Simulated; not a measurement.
Question: Predict a relaxed structure of Cu(NCMe)(SMe) (C3H6CuNS), charge 0, singlet, at r2SCAN-D4/def2-SVP.

Answer: 
```xyz
12

C    -1.542   -1.115   -1.057
C    -2.698   -1.932   -1.352
C     2.591    1.874    1.732
Cu    0.845    0.570   -0.458
N    -0.609   -0.456   -0.824
S     2.561    1.777   -0.103
H    -2.733   -2.155   -2.429
H    -3.624   -1.406   -1.071
H    -2.648   -2.882   -0.797
H     1.688    2.354    2.139
H     3.459    2.488    2.019
H     2.709    0.884    2.201
```
The metal has 2 neighbours: N 1.82 Å, S 2.13 Å. This is one stationary point.

The relaxation made no stability test and no search for a lower SCF solution. No other spin state of charge 0 was run.

The r2SCAN-D4/def2-SVP relaxation behind this (12 atoms in its input) took 20 s of wall time on 4 threads of Arm Neoverse V1. The host was shared, and the program was a development build.
